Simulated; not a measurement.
The numbers below are computed, except where a source is named.
Es82+, configuration [Ne] 3s2 3p5.

Level of theory: scalar-relativistic Kohn-Sham, exchange-only LDA, spin-polarised, spherical densities, point nucleus; open shells are filled with parallel spins first (spin-orbit coupling, left out, can overturn this in heavy ions) (a radial shooting solver on a logarithmic mesh with Libxc functionals).

Energy parts (eV):
total: -677365.95
kinetic: 873423.63
electron-nucleus: -1599211.44
Hartree: 54854.85
exchange: -6432.99

Orbitals (lengths in bohr, moments of r in powers of bohr):
\begin{tabular}{lrrr}
orbital & occ. & eigenvalue (eV) & <r^4> \\ \hline
1s up & 1 & -147009.7 & 1.301e-07 \\
1s down & 1 & -147003.8 & 1.301e-07 \\
2s up & 1 & -34310.30 & 0.00001654 \\
2s down & 1 & -34305.50 & 0.00001653 \\
2p up & 3 & -29120.18 & 0.00001613 \\
2p down & 3 & -29114.19 & 0.00001612 \\
3s up & 1 & -13535.79 & 0.0004739 \\
3s down & 1 & -13522.48 & 0.0004743 \\
3p up & 3 & -12058.24 & 0.0005565 \\
3p down & 2 & -12045.03 & 0.0005571 \\
\end{tabular}

The highest occupied level is 3p down at -12045.0 eV. Spin moment in Bohr magnetons: 1. The density falls to 0.001 e/bohr^3 at r = 0.42 bohr. For comparison, the ionisation energy in NIST's Atomic Spectra Database is 11740 eV (theoretical). In exact Kohn-Sham theory the highest level is minus the ionisation energy, but local and semilocal functionals leave it too shallow, through self-interaction and a potential that decays too fast; potentials with the right tail come closer.

The run behind this took 0.13 s on one thread (processor not recorded).
